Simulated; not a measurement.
The gradient vanishes at this geometry of C2H6AlF, reached from a start meant as Al(Me)2F.

```xyz
10

Al     0.0000    -0.5073     0.0000
C      1.7307     0.3022     0.0000
H      2.6982     0.7665     0.0000
H      1.7920    -0.7863     0.0000
H      0.9428     1.0540     0.0000
C     -1.7308     0.3018     0.0000
H     -2.6984     0.7660     0.0000
H     -1.7919    -0.7866     0.0000
H     -0.9430     1.0538     0.0000
F      0.0002    -2.1641     0.0000
```
Charge 0, spin multiplicity 1.

Question: A frequency calculation with B3LYP (VWN5)/def2-TZVP, restricted follows. What does it show?

Answer: Saddle of order 5, 1490i, 1319i, 273i, 225i, 207i cm⁻¹. Vibrational wavenumbers (cm⁻¹): 1490i, 1319i, 273i, 225i, 207i, 268, 271, 284, 329, 607, 641, 677 (the lowest ones). The lowest imaginary mode moves mainly H5, H9, H8, H4. Stepping along it and relaxing lowers the energy by 128.5 kcal/mol: the hydrogens leave the plane (lost short contacts Al1–H4, Al1–H5, Al1–H8, Al1–H9), SMILES [CH3][Al]([CH3])[F], and the point group is then C2 (minimum).  The drop is so large because both methyl carbons are planar at the saddle and become tetrahedral on relaxing.
